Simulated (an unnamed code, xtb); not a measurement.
One start relaxed at several levels (xtb for GFN2-xTB, else the unnamed code in def2-TZVP; the unnamed code runs restricted): [H9Si4]+ (intended: bonds 9 H–Si, 3 Si–Si), reference geometry (rough xTB geometry).

```xyz
13

Si    -2.1195    -0.1102     1.0070
Si     0.0461    -0.0232     0.0053
Si     0.4858     1.8348    -1.4267
Si     1.6545    -1.7348     0.4244
H     -3.0755    -0.2857    -0.0853
H     -2.3192     1.1685     1.6935
H     -2.1984    -1.2239     1.9534
H     -0.6543     1.9579    -2.3403
H      1.7254     1.6080    -2.1700
H      0.5990     3.0052    -0.5545
H      3.0036    -1.1866     0.2625
H      1.3933    -2.7817    -0.5608
H      1.4591    -2.2280     1.7914
```
Charge +1, spin multiplicity 1.

Saddle points are followed down their imaginary modes. Bonds are judged by distance (1.2 times the sum of covalent radii, 1.32 for bridging hydrogen, 1.5 where pieces are held stiffly; atoms across a flat four-ring of two O, N, S or halogen bridges, and doubly bridged s-block atoms, are not joined).

```
level                                                                                        first stationary point  lowering from it (kcal/mol)  final structure  point group  Si–Si bonds (Å)  Si–H bonds (Å)  lowest mode (cm⁻¹)  rough cost (core-s, shared machine)
------------  -----------------------------------------------------------------------------------------------------  ---------------------------  ---------------  -----------  ---------------  --------------  ------------------  -----------------------------------
GFN2-xTB                                      very flat minimum (lowest mode 7i cm⁻¹; its symmetry is not resolved)                          0.0       same bonds           C1   2.385 to 2.388  1.463 to 1.464                  7i                                    -
PBE           probably a shallow saddle point (46i cm⁻¹; another run reaches a lower structure with the same bonds)                          0.1       same bonds           Cs   2.360 to 2.362  1.488 to 1.501                  44                                 1000
B3LYP (VWN5)                                                                                                minimum                          0.0       same bonds           Cs   2.375 to 2.376  1.474 to 1.484                  25                                 1000
```
